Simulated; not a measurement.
C20H12ClN4Sc⁻, that is ScCl porphine with one electron more. Charge -1, multiplicity 2. Geometry PBE-D4/def2-SVP, that of the neutral singlet; atoms count from 1.

```xyz
38

C     1.3034   -2.8428   -2.9896
C     2.2846   -3.0502   -2.0483
C     1.9753   -2.1916   -0.9228
C     2.7537   -2.0687    0.2408
C     2.5299   -1.1926    1.3166
C     3.4017   -1.0378    2.4634
C     2.8490   -0.0583    3.2553
C     1.6394    0.3853    2.5923
C     0.7920    1.4081    3.0513
C    -0.3434    1.9189    2.3994
C    -1.1455    3.0314    2.8665
C    -2.1267    3.2388    1.9250
C    -1.9240    2.2529    0.8828
C    -2.6908    2.1437   -0.2898
C    -2.4781    1.2546   -1.3571
C    -3.2428    1.2277   -2.5876
C    -2.6900    0.2483   -3.3794
C    -1.5877   -0.3233   -2.6328
C    -0.7292   -1.3331   -3.1003
C     0.3946   -1.8576   -2.4393
N     0.8199   -1.4842   -1.1815
N    -1.4848    0.2989   -1.4061
N    -0.8407    1.4594    1.1977
N     1.4641   -0.3234    1.4221
H     1.2047   -3.3059   -3.9789
H     3.1527   -3.7176   -2.1101
H     3.6512   -2.7015    0.3008
H     4.3270   -1.6024    2.6306
H     3.2296    0.3420    4.2028
H     1.0652    1.8815    4.0057
H    -0.9680    3.5886    3.7943
H    -2.9159    4.0004    1.9251
H    -3.5256    2.8514   -0.3988
H    -4.0887    1.8871   -2.8165
H    -2.9913   -0.0575   -4.3887
H    -0.9398   -1.7315   -4.1035
Sc   -0.4025   -0.4808    0.3138
Cl   -1.7228   -2.0583    1.3446
```

Single mean-field runs in def2-TZVP are fitted with def2-universal-jkfit.

(1) Estimate the Mulliken populations of the heavy atoms from the PBE0/def2-TZVP orbitals of the program.

(2) Where does the spin sit?

(3) And the Mayer bond orders between heavy atoms (over 0.3)?

Results:

(1) 
```csv
atom,charge (e),spin (α − β),d electrons
C1,-0.24,0.13,–
C2,-0.22,-0.06,–
C3,0.39,0.13,–
C4,-0.60,-0.11,–
C5,0.39,0.13,–
C6,-0.22,-0.06,–
C7,-0.24,0.13,–
C8,0.43,-0.07,–
C9,-0.69,0.30,–
C10,0.43,-0.07,–
C11,-0.24,0.13,–
C12,-0.22,-0.06,–
C13,0.39,0.13,–
C14,-0.60,-0.11,–
C15,0.39,0.13,–
C16,-0.22,-0.06,–
C17,-0.24,0.13,–
C18,0.43,-0.07,–
C19,-0.69,0.30,–
C20,0.43,-0.07,–
N21,-0.34,0.03,–
N22,-0.34,0.03,–
N23,-0.34,0.03,–
N24,-0.34,0.03,–
Sc37,1.03,0.00,1.30
Cl38,-0.53,0.00,–
```
Mulliken values depend strongly on the basis.

(2) Summed by element: C 0.91, N 0.14, H -0.05, Sc 0.00, Cl 0.00, of 1 unpaired in all. Largest on single atoms: C9 0.30, C19 0.30, C3 0.13.

(3) N21–Sc37 0.58 (2.18 Å); N22–Sc37 0.58 (2.18 Å); N23–Sc37 0.58 (2.18 Å); N24–Sc37 0.58 (2.18 Å); Sc37–Cl38 0.82 (2.30 Å); C1–C2 1.54 (1.38 Å); C1–C20 1.12 (1.45 Å); C2–C3 1.15 (1.45 Å); C3–C4 1.24 (1.41 Å); C3–N21 1.12 (1.38 Å); C4–C5 1.24 (1.41 Å); C5–C6 1.15 (1.45 Å); C5–N24 1.12 (1.38 Å); C6–C7 1.54 (1.38 Å); C7–C8 1.12 (1.45 Å); C8–C9 1.21 (1.41 Å); C8–N24 1.19 (1.38 Å); C9–C10 1.21 (1.41 Å); C10–C11 1.12 (1.45 Å); C10–N23 1.19 (1.38 Å); C11–C12 1.54 (1.38 Å); C12–C13 1.15 (1.45 Å); C13–C14 1.24 (1.41 Å); C13–N23 1.12 (1.38 Å); C14–C15 1.24 (1.41 Å); C15–C16 1.15 (1.45 Å); C15–N22 1.12 (1.38 Å); C16–C17 1.54 (1.38 Å); C17–C18 1.12 (1.45 Å); C18–C19 1.21 (1.41 Å); C18–N22 1.19 (1.38 Å); C19–C20 1.21 (1.41 Å); C20–N21 1.19 (1.38 Å).
